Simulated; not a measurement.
Results of a calculation; reference values are marked as such.
Q: The americium ion Am+, configuration [Rn] 5f5.5 6d0.5 7s1 7p1 (fractional occupations, a model configuration). Level of theory: Dirac Kohn-Sham, PBE, spin-unpolarised, spherical densities, finite nucleus; open shells fill j = l - 1/2 first; Fermi nuclear charge, rms radius 5.9048 fm (a radial shooting solver on a logarithmic mesh with Libxc functionals). Some entries of the table are withheld. Estimate them.

orbital,occ.,eigenvalue (eV),r(max) (bohr)
1s1/2,2,-125091.7,0.007664
2s1/2,2,-23663.31,0.04622
2p1/2,2,-22872.62,0.03266
2p3/2,4,-18378.60,0.04199
3s1/2,2,-6045.604,0.1307
3p1/2,2,-5678.759,0.1206
3p3/2,4,-4634.608,0.1391
3d3/2,4,-4049.269,0.1067
3d5/2,6,-3841.253,0.1115
4s1/2,2,-1579.344,0.2903
4p1/2,2,-1411.056,(1)
4p3/2,4,-1134.410,(2)
4d3/2,4,-865.5882,0.3084
4d5/2,6,-815.2351,0.3184
4f5/2,6,(3),0.2688
4f7/2,8,(4),0.2731
5s1/2,2,-365.9599,0.5981
5p1/2,2,-298.7723,0.6130
5p3/2,4,-230.6959,0.6852
5d3/2,4,-131.7338,0.7339
5d5/2,6,-121.5493,0.7571
6s1/2,2,-63.6836,1.260
6p1/2,2,-43.6624,1.366
6p3/2,4,-32.2248,1.559
5f5/2,5.5,-16.7332,(5)
5f7/2,0,-15.4422,(6)
7s1/2,1,-11.1957,(7)
6d3/2,0.5,-10.4572,2.077
6d5/2,0,-9.6549,2.177
7p1/2,1,(8),(9)
7p3/2,0,(10),(11)

A: 
(1) 4p1/2 r(max) (bohr): 0.2858
(2) 4p3/2 r(max) (bohr): 0.3212
(3) 4f5/2 eigenvalue (eV): -461.4580
(4) 4f7/2 eigenvalue (eV): -447.9735
(5) 5f5/2 r(max) (bohr): 0.9367
(6) 5f7/2 r(max) (bohr): 0.9549
(7) 7s1/2 r(max) (bohr): 3.078
(8) 7p1/2 eigenvalue (eV): -7.3907
(9) 7p1/2 r(max) (bohr): 3.687
(10) 7p3/2 eigenvalue (eV): -6.1448
(11) 7p3/2 r(max) (bohr): 4.210

The calculation behind this took 0.3 s on one thread (processor not recorded).
